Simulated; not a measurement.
Species: Mt. Configuration: [Rn] 5f14 6d7 7s2 (a chosen configuration; the ground configuration is not known).

Calculated with a radial shooting solver on a logarithmic mesh with Libxc functionals: scalar-relativistic Kohn-Sham, PBE, spin-polarised, spherical densities, finite nucleus; open shells are filled with parallel spins first (spin-orbit coupling, left out, can overturn this in heavy ions); Fermi nuclear charge, rms radius 6.02 fm (estimated from 0.836 A^(1/3) + 0.57 fm).

Energy parts (hartree):
| part | energy |
|---|---|
| total | -43589.3718 |
| kinetic | 56377.8876 |
| electron-nucleus | -114994.5152 |
| Hartree | 15674.9696 |
| exchange-correlation | -647.7137 |

Orbitals (lengths in bohr, moments of r in powers of bohr):
[
 {"orbital": "1s down", "occ.": "1", "eigenvalue (hartree)": "-6558.656", "<r^4>": "7.405e-08"},
 {"orbital": "1s up", "occ.": "1", "eigenvalue (hartree)": "-6558.656", "<r^4>": "7.405e-08"},
 {"orbital": "2s up", "occ.": "1", "eigenvalue (hartree)": "-1317.207", "<r^4>": "9.188e-06"},
 {"orbital": "2s down", "occ.": "1", "eigenvalue (hartree)": "-1317.204", "<r^4>": "9.188e-06"},
 {"orbital": "2p up", "occ.": "3", "eigenvalue (hartree)": "-1008.926", "<r^4>": "0.00001057"},
 {"orbital": "2p down", "occ.": "3", "eigenvalue (hartree)": "-1008.923", "<r^4>": "0.00001057"},
 {"orbital": "3s up", "occ.": "1", "eigenvalue (hartree)": "-350.1208", "<r^4>": "0.0003257"},
 {"orbital": "3s down", "occ.": "1", "eigenvalue (hartree)": "-350.1197", "<r^4>": "0.0003257"},
 {"orbital": "3p up", "occ.": "3", "eigenvalue (hartree)": "-267.5125", "<r^4>": "0.0004640"},
 {"orbital": "3p down", "occ.": "3", "eigenvalue (hartree)": "-267.5114", "<r^4>": "0.0004640"},
 {"orbital": "3d up", "occ.": "5", "eigenvalue (hartree)": "-214.3255", "<r^4>": "0.0003716"},
 {"orbital": "3d down", "occ.": "5", "eigenvalue (hartree)": "-214.3233", "<r^4>": "0.0003716"},
 {"orbital": "4s up", "occ.": "1", "eigenvalue (hartree)": "-98.23201", "<r^4>": "0.006119"},
 {"orbital": "4s down", "occ.": "1", "eigenvalue (hartree)": "-98.22951", "<r^4>": "0.006118"},
 {"orbital": "4p up", "occ.": "3", "eigenvalue (hartree)": "-71.46685", "<r^4>": "0.009642"},
 {"orbital": "4p down", "occ.": "3", "eigenvalue (hartree)": "-71.46464", "<r^4>": "0.009641"},
 {"orbital": "4d up", "occ.": "5", "eigenvalue (hartree)": "-51.21070", "<r^4>": "0.01174"},
 {"orbital": "4d down", "occ.": "5", "eigenvalue (hartree)": "-51.20805", "<r^4>": "0.01174"},
 {"orbital": "4f up", "occ.": "7", "eigenvalue (hartree)": "-31.97048", "<r^4>": "0.01092"},
 {"orbital": "4f down", "occ.": "7", "eigenvalue (hartree)": "-31.96794", "<r^4>": "0.01092"},
 {"orbital": "5s up", "occ.": "1", "eigenvalue (hartree)": "-24.58379", "<r^4>": "0.09096"},
 {"orbital": "5s down", "occ.": "1", "eigenvalue (hartree)": "-24.57767", "<r^4>": "0.09098"},
 {"orbital": "5p up", "occ.": "3", "eigenvalue (hartree)": "-15.76080", "<r^4>": "0.1633"},
 {"orbital": "5p down", "occ.": "3", "eigenvalue (hartree)": "-15.75555", "<r^4>": "0.1633"},
 {"orbital": "5d up", "occ.": "5", "eigenvalue (hartree)": "-8.49673", "<r^4>": "0.2887"},
 {"orbital": "5d down", "occ.": "5", "eigenvalue (hartree)": "-8.49169", "<r^4>": "0.2880"},
 {"orbital": "6s up", "occ.": "1", "eigenvalue (hartree)": "-4.12390", "<r^4>": "1.761"},
 {"orbital": "6s down", "occ.": "1", "eigenvalue (hartree)": "-4.09926", "<r^4>": "1.735"},
 {"orbital": "6p up", "occ.": "3", "eigenvalue (hartree)": "-1.87918", "<r^4>": "4.711"},
 {"orbital": "5f up", "occ.": "7", "eigenvalue (hartree)": "-1.83932", "<r^4>": "0.8763"},
 {"orbital": "6p down", "occ.": "3", "eigenvalue (hartree)": "-1.83172", "<r^4>": "4.631"},
 {"orbital": "5f down", "occ.": "7", "eigenvalue (hartree)": "-1.82795", "<r^4>": "0.8560"},
 {"orbital": "7s up", "occ.": "1", "eigenvalue (hartree)": "-0.31628", "<r^4>": "101.6"},
 {"orbital": "7s down", "occ.": "1", "eigenvalue (hartree)": "-0.27177", "<r^4>": "120.0"},
 {"orbital": "6d up", "occ.": "5", "eigenvalue (hartree)": "-0.24168", "<r^4>": "39.45"},
 {"orbital": "6d down", "occ.": "2", "eigenvalue (hartree)": "-0.18307", "<r^4>": "48.53"}
]

The highest occupied level is 6d down at -4.981 eV. The spin density at the nucleus is 7.2 e/bohr^3 (1s -0.2, 2s -6.4, 3s 2.4, 4s 4.0, 5s 0.5, 6s -95.8, 7s 102.7). Spin moment in Bohr magnetons: 3. The density falls to 0.001 e/bohr^3 at r = 4.54 bohr. Summed over all electrons, <r^2> = 81.88 bohr^2, which gives a Langevin (diamagnetic) susceptibility term of -64.9 x 10^-6 cm^3/mol.

Cost: the calculation behind this took 0.4 s on one thread (processor not recorded).
